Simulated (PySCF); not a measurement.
Mean polarisability (bohr³) of eight compounds of closed-shell metals: PBE beside r2SCAN, computed with PySCF for isolated molecules in the bases named; differences from unrounded values. The eight are the first of their class met in an unordered collection, after screening for sound electronic states; none was chosen by its value. Each molecule has one DFT geometry for both levels.

| molecule | basis | r2SCAN |
|---|---|---|
| Zn(iPr)(OH) (C3H8OZn), SMILES C[CH](C)[Zn][OH] | def2-TZVP | 67.9 |
| Ga(Cl)(Me)(OH) (CH4ClGaO), SMILES [CH3][Ga]([OH])[Cl] | def2-TZVP | 54.7 |
| Al(F)(Cl)2(OH2) (AlCl2FH2O), SMILES O.[F][Al]([Cl])[Cl] (of its parts, which are bonded in the computed structure), neutral, multiplicity 1 | def2-TZVP | 50.4 |
| Al(H)3(HNMe2) (C2H10AlN), SMILES CNC.[AlH3] (of its parts, which are bonded in the computed structure), neutral, multiplicity 1 | def2-TZVP | 65.5 |
| Ga(F)3(NH3) (F3GaH3N), SMILES N.[F][Ga]([F])[F] (of its parts, which are bonded in the computed structure), neutral, multiplicity 1 | def2-TZVP | 32.5 |
| C₂H₈AlFSi, SMILES [CH3][Al]([CH3])[SiH2]F | def2-TZVP | 81.2 |
| Ga(Cl)3(SH2) (Cl₃GaH₂S), SMILES S.[Cl][Ga]([Cl])[Cl] (of its parts, which are bonded in the computed structure), neutral, multiplicity 1 | def2-TZVP | 82.2 |
| Ga(OH)2(OMe) (CH₅GaO₃), SMILES [Ga]([OH])([O]C)[OH] | def2-TZVP | 48.9 |

Estimate the PBE values and say how PBE differs from r2SCAN over the set. (The exact figures need the calculation; the answer reports its results.)


```tsv
molecule	PBE	difference
Zn(iPr)(OH) (C3H8OZn), SMILES C[CH](C)[Zn][OH]	69.8	1.9
Ga(Cl)(Me)(OH) (CH4ClGaO), SMILES [CH3][Ga]([OH])[Cl]	56.5	1.8
Al(F)(Cl)2(OH2) (AlCl2FH2O), SMILES O.[F][Al]([Cl])[Cl] (of its parts, which are bonded in the computed structure), neutral, multiplicity 1	52.7	2.4
Al(H)3(HNMe2) (C2H10AlN), SMILES CNC.[AlH3] (of its parts, which are bonded in the computed structure), neutral, multiplicity 1	67.7	2.2
Ga(F)3(NH3) (F3GaH3N), SMILES N.[F][Ga]([F])[F] (of its parts, which are bonded in the computed structure), neutral, multiplicity 1	34.4	1.9
C₂H₈AlFSi, SMILES [CH3][Al]([CH3])[SiH2]F	84.0	2.8
Ga(Cl)3(SH2) (Cl₃GaH₂S), SMILES S.[Cl][Ga]([Cl])[Cl] (of its parts, which are bonded in the computed structure), neutral, multiplicity 1	85.0	2.8
Ga(OH)2(OMe) (CH₅GaO₃), SMILES [Ga]([OH])([O]C)[OH]	50.9	2.0
```
PBE lies below r2SCAN in 0 and above it in 8 of the eight; the mean signed difference is 2.2 and the largest 2.8 bohr³.
